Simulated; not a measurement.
At4+, configuration [Xe] 4f14 5d9.5 6s2 6p1.5 (fractional occupations, a model configuration). All-electron calculation, Dirac Kohn-Sham, PBEsol, spin-unpolarised, spherical densities, finite nucleus; open shells fill j = l - 1/2 first; Fermi nuclear charge, rms radius 5.5391 fm. Program: a radial shooting solver on a logarithmic mesh with Libxc functionals.

Normalised radial functions P(r) = r R(r) (large component), r in bohr:

```
   r/bohr * 6s1/2, o 6p1/2, + 6p3/2 (the largest magnitude, 0.875, reaches the edge; | marks zero, & curves that meet)
 0.002241                             & *
 0.003508                             +o *
 0.005491                             |& *
 0.008595                             |+o*
  0.01334                             | &o
  0.02089                            *|  +o
  0.03269                         *   |   &
  0.05117                         *   | o+
  0.07945                         o + | *
   0.1244                       &     |      *
   0.1946                           * +  o
   0.3046                   *         |       +o
    0.473                        o   +|      *
   0.7404                +o           |           *
    1.159             *               |   +     o
    1.814  *                          |                       + o
    2.816                  *          |              o  +
    4.408                            *| o +
    6.899                             &
```

6s1/2: eigenvalue -58.705 eV, 5 radial nodes at r = 0.0177, 0.0716, 0.184, 0.411, 0.926 bohr, <r> = 1.80 bohr, 90 % of the charge inside 2.54 bohr. 6p1/2: eigenvalue -46.217 eV, 4 radial nodes at r = 0.0596, 0.176, 0.415, 0.986 bohr, <r> = 2.01 bohr, 90 % of the charge inside 2.87 bohr. 6p3/2 (empty): eigenvalue -41.376 eV, 4 radial nodes at r = 0.0687, 0.194, 0.456, 1.09 bohr, <r> = 2.20 bohr, 90 % of the charge inside 3.13 bohr.

Time and hardware: the run behind this took 0.24 s of wall time on one thread (processor not recorded).
